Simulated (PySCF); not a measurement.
An unknown gives this computed stick spectrum. Method used: TDDFT wB97X-D/def2-SVPD, vertical, gas phase, core orbitals frozen in the response (PySCF 2.14.0, density-fitted response routines). Geometries: PBE0-D3(BJ)/def2-SVP, one conformer each.

```tsv
state	ν̃ (cm⁻¹)	f	main configurations (H = HOMO, L = LUMO)
S1	39890	0.040	H→L (78%), H-1→L+1 (16%)
S2	45670	0.023	H→L+1 (51%), H-1→L (42%)
S3	48540	0.0092	H→L+3 (44%), H→L+2 (32%)
S4	50780	0.337	H-1→L (45%), H→L+1 (34%)
S5	52650	0.411	H-1→L+1 (51%), H→L+2 (14%), H→L+4 (11%)
S6	53240	0.348	H-1→L+2 (21%), H-1→L+1 (19%), H→L+4 (12%)
```

Problem. Which structure fits? All have the formula C7H9NO.
A. `N#C[C@@H]1CC[C@H]2O[C@H]2C1`
B. `C=C=C=CCNC(C)=O`
C. `COc1cccc(N)c1`

Solution. C. Its S1 lies at 4.95 eV; the nearest of the others has S1 at 4.10 eV. S1 is HOMO→LUMO (78%), HOMO-1→LUMO+1 (16%). Löwdin shares by element: HOMO carbon 49% or more, nitrogen 22% (atoms not listed hold the other 30%); LUMO carbon 64% or more (atoms not listed hold the other 36%). At the same level the other candidates give, for their lowest levels:
- `C=C=C=CCNC(C)=O`: 4.10 eV (f 0.001); 5.26 eV (f 0.680); 5.71 eV (f 0.000); 5.77 eV (f 0.005); 6.07 eV (f 0.002); HOMO -8.68, LUMO -0.02 eV
- `N#C[C@@H]1CC[C@H]2O[C@H]2C1`: 7.69 eV (f 0.000); 8.03 eV (f 0.002); 8.04 eV (f 0.004); 8.11 eV (f 0.016); 8.30 eV (f 0.002); T1 6.41 eV; HOMO -10.06, LUMO 2.00 eV

Shape of the structure used: `[CH3:1][O:2][c:3]1[cH:4][cH:5][cH:6][c:7]([NH2:8])[cH:9]1`: C1–O2–C3–C4 -1°, H–N8–C7–C6 23°, H–N8–C7–C6 161°.
Triplets come from the Tamm–Dancoff approximation.

Timing: 3 timed runs behind this (TDDFT wB97X-D/def2-SVPD; inputs of 18 atoms) took 77 s to 5.9 min of wall time each, on one thread (processor not recorded).
